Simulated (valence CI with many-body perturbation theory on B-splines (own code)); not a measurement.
Ts CXII: fill in the table

Computed by relativistic CI+MBPT: four valence electrons over a frozen Dirac-Fock core [He], a basis of 11 s, 11 p, 9 d, 7 f, 5 g, 2 h, 1 i functions for each j, with the one-electron correlation potential Σ1, the two-electron term Σ2, the three-electron term Σ3, Breit, model QED; selected CI, second order for the rest (own B-spline code, finite nucleus).

The last digits are not significant, and no measured levels were compared; by estimate large intervals hold to a few tenths of a per cent, small ones and those within an open d or f shell to about a per cent. Among the levels kept, up to 300 cm⁻¹ of a level comes from second order outside the variational space, and about a tenth of that is noise between levels of different J, which matters for small intervals. The start configuration was taken from a lighter ion of the sequence.

```
                     Level  E (eV)
        (2s^2 2p1/2^2) J=0       0
    (2s^2 2p1/2 2p3/2) J=1   14487
    (2s^2 2p1/2 2p3/2) J=2   14493
    (2s 2p1/2^2 2p3/2) J=2       ?
    (2s 2p1/2^2 2p3/2) J=1       ?
        (2s^2 2p3/2^2) J=2   29157
        (2s^2 2p3/2^2) J=0   29287
(2s 2p1/2 2p3/2^2) J=2 [a]   29441
    (2s 2p1/2 2p3/2^2) J=3   29470
    (2s 2p1/2 2p3/2^2) J=0       ?
(2s 2p1/2 2p3/2^2) J=2 [b]   29683
(2s 2p1/2 2p3/2^2) J=1 [a]   29688
(2s 2p1/2 2p3/2^2) J=1 [b]   29690
     (2p1/2^2 2p3/2^2) J=2   30185
     (2p1/2^2 2p3/2^2) J=0       ?
       (2s^2 2p1/2 3s) J=0   35045
       (2s^2 2p1/2 3s) J=1   35045
    (2s^2 2p1/2 3p1/2) J=1       ?
    (2s^2 2p1/2 3p1/2) J=0   35297
       (2s 2p1/2^2 3s) J=1       ?
```

Levels are named by their leading jj configuration (3d3/2^4 stands for four electrons in 3d with j = 3/2), which in mixed levels can hold well under half, so a name can repeat and another be missing. Letters in brackets count levels of one name in rising energy.

(1) The levels stand in rising order. What does the calculation give for the missing energies?

## Answers

(1) (2s 2p1/2^2 2p3/2) J=2 14951; (2s 2p1/2^2 2p3/2) J=1 15132; (2s 2p1/2 2p3/2^2) J=0 29653; (2p1/2^2 2p3/2^2) J=0 30317; (2s^2 2p1/2 3p1/2) J=1 35156; (2s 2p1/2^2 3s) J=1 35483.

Run time: the run behind this needed 2.4 min on one thread of Arm Neoverse V2. The host was shared with other jobs.
